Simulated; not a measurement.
The iridium ion Ir3+, 74 electrons, occupied as [Xe] 4f14 5d6.

All-electron calculation, scalar-relativistic Kohn-Sham, r2SCAN, spin-polarised, spherical densities, finite nucleus; open shells are filled with parallel spins first (spin-orbit coupling, left out, can overturn this in heavy ions); meta-GGA in the generalised Kohn-Sham scheme; Fermi nuclear charge, rms radius 5.4032 fm. Program: a radial shooting solver on a logarithmic mesh with Libxc functionals.

Energy parts (eV):
total: -485018.43
kinetic: 539031.23
electron-nucleus: -1201052.40
Hartree: 186413.19
exchange-correlation: -9410.45

Orbitals (lengths in bohr, moments of r in powers of bohr; r(max) is where P^2 peaks):
orbital  occ.  eigenvalue (eV)      <r^2>   <1/r>      <r>   r(max)
1s down     1        -76230.40  0.0004197   92.15  0.01744  0.01082
1s up       1        -76230.39  0.0004197   92.15  0.01744  0.01082
2s up       1        -13389.27   0.006417   21.61  0.07360  0.06228
2s down     1        -13388.84   0.006417   21.61  0.07360  0.06228
2p up       3        -11634.95   0.005365   19.36  0.06624  0.05138
2p down     3        -11634.62   0.005365   19.36  0.06624  0.05138
3s up       1        -3166.470    0.04141   8.018   0.1903   0.1755
3s down     1        -3166.424    0.04140   8.018   0.1903   0.1755
3p up       3        -2651.160    0.04239   7.346   0.1912   0.1744
3p down     3        -2651.080    0.04239   7.346   0.1912   0.1744
3d up       5        -2082.537    0.03518   6.916   0.1733   0.1422
3d down     5        -2082.289    0.03518   6.916   0.1733   0.1423
4s up       1        -706.7176     0.2021   3.415   0.4233   0.3972
4s down     1        -706.3819     0.2022   3.414   0.4234   0.3973
4p up       3        -536.9421     0.2303   3.095   0.4502   0.4173
4p down     3        -536.6534     0.2304   3.094   0.4503   0.4174
4d up       5        -327.2920     0.2647   2.765   0.4783   0.4262
4d down     5        -326.9446     0.2644   2.765   0.4782   0.4264
5s up       1        -132.6601      1.083   1.367   0.9827   0.8936
5s down     1        -130.1313      1.065   1.381   0.9747   0.8894
4f up       7         -94.7708     0.3523   2.313   0.5360   0.3962
4f down     7         -94.2071     0.3475   2.320   0.5332   0.3961
5p up       3         -88.9107      1.443   1.164    1.131    1.005
5p down     3         -85.6340      1.415   1.179    1.120   0.9976
5d up       5         -38.5359      2.690  0.8439    1.528    1.271
5d down     1         -34.6110      2.767  0.8429    1.543    1.256
6s up       0         -31.7704      6.169  0.5485    2.349    2.138
6s down     0         -29.0385      6.736  0.5177    2.456    2.213
6p up       0         -22.2467      9.289  0.4425    2.881    2.608
6p down     0         -20.7486      10.17  0.4140    3.020    2.713

The highest occupied level is 5d down at -34.611 eV. Spin moment in Bohr magnetons: 4. The density falls to 0.001 e/bohr^3 at r = 3.33 bohr. Summed over all electrons, <r^2> = 37.01 bohr^2, which gives a Langevin (diamagnetic) susceptibility term of -29.3 x 10^-6 cm^3/mol. The electron density at the nucleus is 1.947e+06 e/bohr^3 (large components only). For comparison, the ionisation energy in NIST's Atomic Spectra Database is 40 eV (theoretical). In exact Kohn-Sham theory the highest level is minus the ionisation energy, but local and semilocal functionals leave it too shallow, through self-interaction and a potential that decays too fast; potentials with the right tail come closer.

Cost: the calculation behind this needed 0.28 s of wall time on one thread (processor not recorded).
